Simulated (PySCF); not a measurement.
Al(H)(Me)(Et) (C3H9Al), SMILES C[CH2][AlH][CH3].

Geometry optimised at r2SCAN-D4/def2-SVP. The structure was generated by enumeration; whether it is a known compound was not checked. The values are those of a single conformer.

Two levels are set side by side: PBE/def2-TZVP (PySCF) and B3LYP/def2-TZVP (PySCF). Same geometry, gas phase. Differences are taken from unrounded values.

| quantity | B3LYP | PBE | PBE minus B3LYP |
|---|---|---|---|
| orbital gap (eV) | 6.03 | 4.44 | -1.59 |
| highest occupied level (eV) | -7.12 | -6.08 | 1.05 |
| lowest empty level (eV) | -1.09 | -1.63 | -0.54 |
| dipole moment (D) | 0.71 | 0.76 | 0.04 |
| mean polarisability (bohr³) | 65.3 | 67.4 | 2.2 |

PBE's occupied levels lie high since its potential decays too fast outside the molecule; exact exchange lowers them and widens the gap. Loosely held outer electrons make PBE densities more polarisable. Differences between two approximate levels are no errors against the true value.

Rough cost on one machine, each run with all the roots and properties that it gave: B3LYP against PBE within a factor of 2.
